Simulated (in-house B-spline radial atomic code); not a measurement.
Inner levels of moscovium as electrons are removed. A shift is the extra binding of the orbital against the neutral atom ([Rn] 5f14 6d10 7s2 7p3). Computed with a radial B-spline atomic code at the basis-set limit: non-relativistic Hartree-Fock, average of the configuration, point nuclei.

For ions that NIST doesn't list, the configuration is carried over from the isoelectronic series.

This level leaves out relativity, spin-orbit splitting included, which matters for heavy ions.

```tsv
ion	configuration	shift of 2p (eV)	shift of 1s (eV)	shift of 5p (eV)	radius of 2p (bohr)	radius of 1s (bohr)	radius of 5p (bohr)	Σ<r²> (bohr²)	change of density at nucleus (bohr⁻³)
Mc	[Rn] 5f14 6d10 7s2 7p3	0	0	0	0.045877	0.01313	0.54199	107.61	-
Mc+	[Rn] 5f14 6d10 7s2 7p2	7.2895	7.3025	7.2697	0.045877	0.01313	0.54199	88.918	6.02
Mc2+	[Rn] 5f14 6d10 7s2 7p1	15.622	15.658	15.562	0.045877	0.01313	0.54199	74.889	12.94
Mc3+	[Rn] 5f14 6d10 7s2	24.821	24.892	24.698	0.045876	0.01313	0.54199	63.555	20.53
Mc4+	[Rn] 5f14 6d10 7s1	?	?	?	?	?	?	?	?
Mc5+	[Rn] 5f14 6d9 7s1	52.794	52.884	52.23	0.045876	0.01313	0.54189	51.671	-0.74
Mc6+	[Rn] 5f14 6d7 7s2	76.68	76.689	75.275	0.045876	0.01313	0.54176	51.023	91.82
Mc7+	[Rn] 5f14 6d6 7s2	?	?	?	?	?	?	?	?
Mc8+	[Rn] 5f14 6d5 7s2	115.22	115.22	112.46	0.045876	0.01313	0.54151	44.689	142.41
Mc9+	[Rn] 5f14 6d5 7s1	129.27	129.35	126.22	0.045876	0.01313	0.54143	39.623	72.51
Mc10+	[Rn] 5f14 6d5	?	?	?	?	?	?	?	?
Mc11+	[Rn] 5f14 6d4	165.25	165.44	160.91	0.045876	0.01313	0.54116	32.678	9.14
Mc12+	[Rn] 5f14 6d3	187.34	187.56	181.93	0.045876	0.01313	0.54095	30.589	24.17
Mc13+	[Rn] 5f14 6d2	210.05	210.32	203.46	0.045875	0.01313	0.54073	28.606	40.02
```

**Question.** Fill in the row of Mc4+.

**Answer.** shift of 2p (eV): 35.628; shift of 1s (eV): 35.736; shift of 5p (eV): 35.437; radius of 2p (bohr): 0.045876; radius of 1s (bohr): 0.01313; radius of 5p (bohr): 0.54196; Σ<r²> (bohr²): 55.486; change of density at nucleus (bohr⁻³): -17.12.

**Question.** Fill in the row of Mc7+.

**Answer.** shift of 2p (eV): 95.581; shift of 1s (eV): 95.581; shift of 5p (eV): 93.554; radius of 2p (bohr): 0.045876; radius of 1s (bohr): 0.01313; radius of 5p (bohr): 0.54164; Σ<r²> (bohr²): 47.716; change of density at nucleus (bohr⁻³): 116.76.

**Question.** Fill in the row of Mc10+.

**Answer.** shift of 2p (eV): 143.81; shift of 1s (eV): 143.98; shift of 5p (eV): 140.43; radius of 2p (bohr): 0.045876; radius of 1s (bohr): 0.01313; radius of 5p (bohr): 0.54134; Σ<r²> (bohr²): 34.887; change of density at nucleus (bohr⁻³): -5.07.

Cost: 14 timed runs behind this took 0.11 to 0.22 s of wall time each (median 0.15 s), on one thread (processor not recorded).
